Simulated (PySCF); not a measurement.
Job file and geometry (Å, from GFN2-xTB) of an NMR shielding run on SMILES C[Si](C)(C)[GeH3], C$_{3}$H$_{12}$GeSi, GIAO PBE0/pcSseg-1 NMR shielding, non-relativistic, gas phase in PySCF; density fitting, a coarse starting grid and PySCF grid level 2 are the driver's defaults:

```
$ OMP_NUM_THREADS=1 python probes_run.py task.json out

{"job": {"kind": "nmr", "xc": "PBE0", "basis": "pcSseg-1"}, "charge": 0, "multiplicity": 1}
C      0.119188    -0.560337     1.882981
Si    -0.144406    -0.018378     0.073280
C     -1.210756    -1.301538    -0.850711
C     -1.020919     1.675001     0.031516
Ge     1.959601     0.170582    -0.988947
H      0.625012    -1.520833     1.931875
H     -0.820251    -0.653008     2.419606
H      0.733984     0.160901     2.414878
H     -0.742456    -2.281726    -0.837520
H     -1.342773    -1.015489    -1.890608
H     -2.197268    -1.400643    -0.408050
H     -2.004453     1.631951     0.489956
H     -0.441495     2.426336     0.560866
H     -1.147817     2.019245    -0.991375
H      2.120386    -0.590062    -2.274799
H      3.143543    -0.292436    -0.188300
H      2.363881     1.562463    -1.384559
```

**Question.** What does the program print?

**Answer.** 
```
coarse grid: 59032 points
cycle   1  E = -2487.1858799540  dE = -6.370e-01  |g| = 9.455e-01  |ddm| = 3.597e+00
cycle   2  E = -2487.1564199838  dE =  2.946e-02  |g| = 9.512e-01  |ddm| = 1.041e+00
cycle   3  E = -2487.2787080629  dE = -1.223e-01  |g| = 8.074e-02  |ddm| = 6.675e-01
cycle   4  E = -2487.2799771499  dE = -1.269e-03  |g| = 1.583e-02  |ddm| = 1.078e-01
cycle   5  E = -2487.2800470200  dE = -6.987e-05  |g| = 3.325e-03  |ddm| = 2.443e-02
cycle   6  E = -2487.2800493518  dE = -2.332e-06  |g| = 8.918e-04  |ddm| = 3.660e-03
final grid: 123056 points
cycle   7  E = -2487.2800357300  dE = -3.312e-08  |g| = 9.167e-04  |ddm| = 2.321e-03
cycle   8  E = -2487.2800356840  dE =  4.592e-08  |g| = 9.986e-04  |ddm| = 1.724e-03
cycle   9  E = -2487.2800359269  dE = -2.428e-07  |g| = 6.014e-05  |ddm| = 8.865e-04
cycle  10  E = -2487.2800359274  dE = -5.712e-10  |g| = 6.050e-06  |ddm| = 4.711e-05
converged SCF energy = -2487.2800359274

GIAO shielding tensors (ppm)
atom      isotropic    diamagn.    paramagn.     s11        s22        s33       span
  0 C      185.350     254.023     -68.674    181.890    182.905    191.254      9.363
  1 Si     362.222     879.940    -517.718    343.028    371.270    372.368     29.339
  2 C      185.445     254.008     -68.563    181.822    183.172    191.340      9.518
  3 C      185.262     254.060     -68.798    181.474    183.147    191.165      9.692
  4 Ge    1709.294    2757.813   -1048.519   1676.948   1679.602   1771.333     94.385
  5 H       31.457      31.241       0.216     27.027     29.136     38.209     11.182
  6 H       31.444      30.926       0.518     26.855     28.571     38.906     12.051
  7 H       31.458      31.274       0.184     27.055     29.198     38.122     11.066
  8 H       31.460      31.225       0.235     27.051     29.102     38.226     11.174
  9 H       31.462      31.274       0.188     27.020     29.205     38.161     11.140
 10 H       31.455      30.940       0.515     26.879     28.591     38.896     12.017
 11 H       31.453      30.970       0.484     26.891     28.587     38.881     11.990
 12 H       31.472      31.289       0.182     27.066     29.126     38.223     11.157
 13 H       31.455      31.295       0.161     27.041     29.199     38.126     11.085
 14 H       28.800      30.308      -1.508     21.983     23.563     40.855     18.873
 15 H       28.807      30.323      -1.516     21.976     23.585     40.861     18.885
 16 H       28.811      30.334      -1.524     21.985     23.609     40.837     18.852
```

Relativistic effects, spin–orbit coupling among them, are left out; they matter for Ge and for the light atoms bonded to it.

Size and cost of the density-fitted run: 176 basis functions, 61 s wall time on 1 thread of an Arm Neoverse N1, shared host; peak memory 0.77 GiB.
